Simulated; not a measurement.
`C[SiH2]N(C)[SiH3]` + `BN` → `BN[SiH2]C` + `CN[SiH3]`  (ligand exchange at the Si–N bond)

Gas-phase electronic energies from the program, PBE0-D4/def2-TZVP geometries. CCSD(T)/CBS adds triple-zeta CCSD(T) − MP2 to the extrapolated MP2 energy (def2 sets, frozen cores). This one scheme is used for every species. Functionals use def2-TZVPP. B3LYP here is the variant with VWN-RPA as its local correlation; programs differ in this. HSE06 is defined as in plane-wave codes. One conformer a species, not always the lowest.

```tsv
level	ΔE (kJ/mol)	difference from CCSD(T)/CBS
revPBE-D4	18.9	3.1
B97M-V	14.8	-1.0
PBE0-D4	16.5	0.7
B3LYP-D4	16.7	0.9
ωB97X-V	14.9	-0.9
r2SCAN	14.2	-1.6
PBE0	11.5	-4.3
B3LYP	8.1	-7.7
r2SCAN0	13.5	-2.3
HSE06	11.6	-4.2
BHLYP	8.3	-7.5
CAM-B3LYP	9.9	-5.9
MP2/def2-TZVPP	17.9	2.1
SCS-MP2/def2-TZVPP	15.2	-0.6
MP2/def2-QZVPP	17.5	1.7
MP2/CBS(def2)	17.2	1.4
CCSD(T)/CBS	15.8	0
```

Largest T1 diagnostic among the species: 0.012.

The D4 term adds +8.5 kJ/mol with B3LYP and +5.0 kJ/mol with PBE0; it sums over pairs of atoms, weighted by their polarisabilities, and B3LYP, whose exchange is more repulsive, gets the larger term. Leaving LDA and LC-ωPBE aside and taking each functional with its dispersion term where it has one, the values, not all of them listed here, spread over 6.9 kJ/mol, from B2PLYP to revPBE-D4. LDA lies +6.7 kJ/mol from PBE without D4.

CCSD(T)/CBS has its own doubt, a few kJ/mol and more with outer-core shells, so smaller differences from it don't rank the levels.

Wall-clock times of runs on species here (6 to 16 atoms): revPBE-D4/def2-TZVPP single point (4 runs), 0.55 to 4.3 s each on 2 threads, plus one NVIDIA H100 GPU for one of the runs; PBE0-D4/def2-TZVP vibrational analysis (4 runs), 9 s to 3.8 min each on 2 threads, plus one NVIDIA H100 GPU for one of the runs. The processor was AMD EPYC 7R13 (where recorded). Some hosts and some GPUs were shared, so the times are rough. The program was a development build.
